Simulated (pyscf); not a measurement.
Elementary routes open to •HC=C=O in the gas phase (doublet surface):
A. cyclic C₂HO (SMILES [C]1=CO1) [doublet] (C–H broken; C–H, C–O formed)
B. cyclic C₂HO (SMILES [C]1=CO1) [doublet] (none broken; C–O formed)

Structures and frequencies: ωB97X-D3(BJ)/def2-SVP in PySCF.

Q: Rank the routes by free-energy barrier at 1200 K, lowest first, for ωB97M-D3(BJ)/def2-TZVP energies (ideal gas, 1 atm, RRHO with modes under 100 cm⁻¹ raised to 100, one conformer, R ln 2 for chiral ones without a mode under 150 cm⁻¹).

A: A (2.71 eV), B (3.21 eV)

Route A is the fastest of these, ahead of the next by 0.51 eV. Both routes give the same product (ΔG = +2.22 eV), so only the barriers tell them apart. At 298 K A is still the fastest. Only these routes are compared; each barrier is that of the saddle found, and lower ones may exist.
